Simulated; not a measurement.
Reactions of C$_{2}$H$_{9}$ClSi$_{2}$, SMILES `CC[SiH]([SiH3])Cl`.

Computed with an electronic-structure code on PBE0-D4/def2-TZVP structures; ΔE is electronic, products minus reactants. CCSD(T)/CBS adds triple-zeta CCSD(T) − MP2 to the extrapolated MP2 energy (def2 sets, frozen cores). This one scheme is used for every species. DFT in def2-TZVPP. B3LYP here is the variant with VWN-RPA as its local correlation; programs differ in this. Elements past krypton have def2 core potentials. For Hf, Ti, W outer-core shells are correlated without core-valence functions, which leaves a few kJ/mol of doubt a bond. Scalar relativity is left out up to krypton. Each species was taken in one conformer, which may not be the lowest.

```
                                                                                            reaction  CCSD(T)/CBS(def2) (kcal/mol)
`CC[SiH]([SiH3])Cl` + `[NH2][Ti]([OH])([Cl])[Cl]` → `CC[SiH](O)[SiH3]` + `[NH2][Ti]([Cl])([Cl])[Cl]`                          -0.7
                                             `CC[SiH]([SiH3])Cl` + `BO` → `BO[SiH]([SiH3])Cl` + `CC`                             ?
                             `CC[SiH]([SiH3])Cl` + `BOCO[SiH3]` → `CC[SiH](Cl)O[SiH3]` + `BOC[SiH3]`                         -39.8
   `CC[SiH]([SiH3])Cl` + `[NH2][W](=[O])(=[O])[Cl]` → `CC[SiH](N)[SiH3]` + `[O]=[W](=[O])([Cl])[Cl]`                           4.9
                               `CC[SiH]([SiH3])Cl` + `OC[SiH2]S` → `O[SiH]([SiH3])Cl` + `CCC[SiH2]S`                             ?
                                                  `CC[SiH]([SiH3])Cl` + H₂ → `[SiH3][SiH2]Cl` + `CC`                          -4.4
                                       `CC[SiH]([SiH3])Cl` + `CBNCF` → `CB[SiH]([SiH3])Cl` + `CCNCF`                          50.1
                         `CC[SiH]([SiH3])Cl` + `CO[SiH](F)SC` → `CC[SiH2][SiH3]` + `CO[Si](F)(Cl)SC`                          -0.2
     `CC[SiH]([SiH3])Cl` + `[NH2][Hf]([F])([F])[F]` → `CC[SiH](F)[SiH3]` + `[NH2][Hf]([F])([F])[Cl]`                          -3.9
                 `CC[SiH]([SiH3])Cl` + `[NH2][AlH][SiH3]` → `[NH2][AlH][SiH]([SiH3])Cl` + `CC[SiH3]`                             ?
```

(1) Fill in the missing values. (Estimate.)

Largest T1 diagnostic: 0.025, for `[NH2][Ti]([Cl])([Cl])[Cl]`.

Results:

(1) The program gave: `CC[SiH]([SiH3])Cl` + `BO` → `BO[SiH]([SiH3])Cl` + `CC`: -21.1 kcal/mol; `CC[SiH]([SiH3])Cl` + `OC[SiH2]S` → `O[SiH]([SiH3])Cl` + `CCC[SiH2]S`: -39.5 kcal/mol; `CC[SiH]([SiH3])Cl` + `[NH2][AlH][SiH3]` → `[NH2][AlH][SiH]([SiH3])Cl` + `CC[SiH3]`: +1.5 kcal/mol.

Wall-clock times of runs on species here (2 to 16 atoms): PBE0-D4/def2-TZVPP single point (30 runs), 0.05 to 8.5 s each on 2 to 4 threads, plus one NVIDIA H100 GPU for 7 of the runs; PBE0-D4/def2-TZVP relaxation (30 runs), 0.15 s to 3 min each on 2 to 4 threads, plus one NVIDIA H100 GPU for 7 of the runs; PBE0-D4/def2-TZVP vibrational analysis (21 runs), 0.15 s to 5.3 min each on 2 to 4 threads, plus one NVIDIA H100 GPU for 2 of the runs; CCSD(T)/def2-TZVPP single point (30 runs), 0.1 s to 8 min each on 2 to 4 threads, plus one NVIDIA H100 GPU for 7 of the runs. They ran on various AMD EPYC, Arm Neoverse and Intel Xeon processors (where recorded). Some hosts and some GPUs were shared, so the times are rough. The program was a development build.
